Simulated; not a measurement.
Species: Po15+. Configuration: [Xe] 4f14 5d1.

Calculated with a radial shooting solver on a logarithmic mesh with Libxc functionals: scalar-relativistic Kohn-Sham, BLYP, spin-polarised, spherical densities, finite nucleus; open shells are filled with parallel spins first (spin-orbit coupling, left out, can overturn this in heavy ions); Fermi nuclear charge, rms radius 5.5628 fm.

Energy parts (eV):
| part | energy |
|---|---|
| total | -601783.33 |
| kinetic | 684785.59 |
| electron-nucleus | -1484981.52 |
| Hartree | 209099.58 |
| exchange-correlation | -10686.98 |

Orbitals (lengths in bohr, moments of r in powers of bohr; <r^-3> diverges for s and p1/2):
1s up: occ. 1; eigenvalue (eV) -93522.12; <r^2> 0.0003356
1s down: occ. 1; eigenvalue (eV) -93522.12; <r^2> 0.0003356
2s up: occ. 1; eigenvalue (eV) -17129.27; <r^2> 0.005074
2s down: occ. 1; eigenvalue (eV) -17129.09; <r^2> 0.005074
2p up: occ. 3; eigenvalue (eV) -14662.86; <r^2> 0.004357; <r^-3> 32580
2p down: occ. 3; eigenvalue (eV) -14662.70; <r^2> 0.004357; <r^-3> 32580
3s up: occ. 1; eigenvalue (eV) -4381.661; <r^2> 0.03256
3s down: occ. 1; eigenvalue (eV) -4381.584; <r^2> 0.03256
3p up: occ. 3; eigenvalue (eV) -3679.029; <r^2> 0.03392; <r^-3> 7635
3p down: occ. 3; eigenvalue (eV) -3678.944; <r^2> 0.03392; <r^-3> 7635
3d up: occ. 5; eigenvalue (eV) -2983.268; <r^2> 0.02810; <r^-3> 912.9
3d down: occ. 5; eigenvalue (eV) -2983.127; <r^2> 0.02810; <r^-3> 912.9
4s up: occ. 1; eigenvalue (eV) -1242.592; <r^2> 0.1540
4s down: occ. 1; eigenvalue (eV) -1242.408; <r^2> 0.1539
4p up: occ. 3; eigenvalue (eV) -1011.753; <r^2> 0.1765; <r^-3> 1914
4p down: occ. 3; eigenvalue (eV) -1011.576; <r^2> 0.1765; <r^-3> 1914
4d up: occ. 5; eigenvalue (eV) -751.0070; <r^2> 0.1956; <r^-3> 204.5
4d down: occ. 5; eigenvalue (eV) -750.7947; <r^2> 0.1955; <r^-3> 204.5
4f up: occ. 7; eigenvalue (eV) -464.4708; <r^2> 0.2102; <r^-3> 43.16
4f down: occ. 7; eigenvalue (eV) -464.2118; <r^2> 0.2098; <r^-3> 43.20
5s up: occ. 1; eigenvalue (eV) -448.4448; <r^2> 0.6681
5s down: occ. 1; eigenvalue (eV) -447.2442; <r^2> 0.6665
5p up: occ. 3; eigenvalue (eV) -376.4047; <r^2> 0.8118; <r^-3> 453.4
5p down: occ. 3; eigenvalue (eV) -374.9986; <r^2> 0.8103; <r^-3> 455.5
5d up: occ. 1; eigenvalue (eV) -290.8301; <r^2> 1.053; <r^-3> 43.38
5d down: occ. 0; eigenvalue (eV) -289.2968; <r^2> 1.053; <r^-3> 43.49

The highest occupied level is 5d up at -290.83 eV. Summed over all electrons, <r^2> = 14.10 bohr^2, which gives a Langevin (diamagnetic) susceptibility term of -11.2 x 10^-6 cm^3/mol. The electron density at the nucleus is 3.489e+06 e/bohr^3 (large components only). The density falls to 0.001 e/bohr^3 at r = 1.98 bohr. For comparison, the ionisation energy in NIST's Atomic Spectra Database is 304 eV (theoretical). In exact Kohn-Sham theory the highest level is minus the ionisation energy; the functional's error, spin-orbit coupling or QED terms that a run lacks, the filling of open shells and the uncertainty of a tabulated value can all part the two.

Cost: the calculation behind this took 0.27 s (wall time) on one thread (processor not recorded).
